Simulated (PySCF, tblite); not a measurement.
Isomers of C6H6F3O (doublet state). Calculated harmonic vibrations of the isolated species, GFN2-xTB (tblite), most abundant isotopes, no scaling. The method is semi-empirical: single wavenumbers can be off by several per cent or more. One conformer each. Open shells enter through the occupations alone, without spin polarisation, and single modes of such species can be off by tens of per cent.

Electronic energies: B3LYP/pcH-1 single points on the GFN2-xTB geometries (PySCF, gas phase).

```tsv
SMILES	electronic energy, lowest = 0 (kcal/mol)
[CH2]O/C=C(/C)C(F)=C(F)F	35.3
FC(F)(F)O[C]=C1CCC1	30.9
C[CH]O/C=C\C(F)=C(F)F	30.0
FC(F)(F)[CH][C@H]1CC=CO1	0.0
O=C=CC[C@H](CF)[C](F)F	11.9
C=CO[CH]CC(F)=C(F)F	33.5
C=CO/C=C\[C](F)C(F)F	10.2
```

Question: How do GFN2-xTB zero-point energies change the relative energies?

Answer: 
```tsv
SMILES	ZPE (kcal/mol)	of it from modes above 1550 cm⁻¹	electronic (kcal/mol)	with ZPE, lowest = 0 (kcal/mol)	lowest mode (cm⁻¹)	rings
FC(F)(F)[CH][C@H]1CC=CO1	67.2	28.5	0.0	0.0	15	1
C=CO/C=C\[C](F)C(F)F	66.5	28.6	10.2	9.4	35	0
O=C=CC[C@H](CF)[C](F)F	67.4	28.9	11.9	12.2	36	0
C[CH]O/C=C\C(F)=C(F)F	66.0	30.7	30.0	28.8	43	0
FC(F)(F)O[C]=C1CCC1	68.3	28.4	30.9	32.0	30	1
C=CO[CH]CC(F)=C(F)F	66.1	31.2	33.5	32.4	29	0
[CH2]O/C=C(/C)C(F)=C(F)F	65.8	31.0	35.3	33.9	36	0
```

The zero-point energies span 2.5 kcal/mol, from `[CH2]O/C=C(/C)C(F)=C(F)F` to `FC(F)(F)O[C]=C1CCC1`. The order is unchanged.

Question: And how do the electronic energies of GFN2-xTB itself compare?

Answer: `FC(F)(F)[CH][C@H]1CC=CO1` 0.0; `C=CO/C=C\[C](F)C(F)F` 9.9; `O=C=CC[C@H](CF)[C](F)F` 16.8; `C[CH]O/C=C\C(F)=C(F)F` 18.8; `FC(F)(F)O[C]=C1CCC1` 11.1; `C=CO[CH]CC(F)=C(F)F` 28.6; `[CH2]O/C=C(/C)C(F)=C(F)F` 23.1 kcal/mol, lowest = 0. Against the energies above, taken from the same isomer `FC(F)(F)[CH][C@H]1CC=CO1`, the largest difference is 19.8 kcal/mol.

Question: What do entropy and thermal enthalpy add at 298.15 K and 1 bar (rigid rotor, harmonic oscillator, one conformer each)?

Answer: 
```tsv
SMILES	point group	symmetry number	S (cal/(mol K))	H − H(0) (kcal/mol)	ZPE + H − H(0) − TS (kcal/mol)
C=CO/C=C\[C](F)C(F)F	Cs	1	106.1	7.35	42.2
O=C=CC[C@H](CF)[C](F)F	C1	1	108.5	7.48	42.6
C[CH]O/C=C\C(F)=C(F)F	Cs	1	107.0	7.67	41.7
FC(F)(F)O[C]=C1CCC1	C1	1	101.3	6.69	44.8
C=CO[CH]CC(F)=C(F)F	C1	1	107.8	7.54	41.5
[CH2]O/C=C(/C)C(F)=C(F)F	C1	1	105.5	7.67	42.0
```

S holds R ln(2S + 1) for the spin.

Not tabulated: `FC(F)(F)[CH][C@H]1CC=CO1` (lowest mode only 15 cm⁻¹).

Wall time of the runs with 16 atoms in the input: PySCF (7 runs), 84 s to 2.7 min each. They ran on one thread of various Arm Neoverse and Intel Xeon processors. The hosts were shared, so the times are rough.
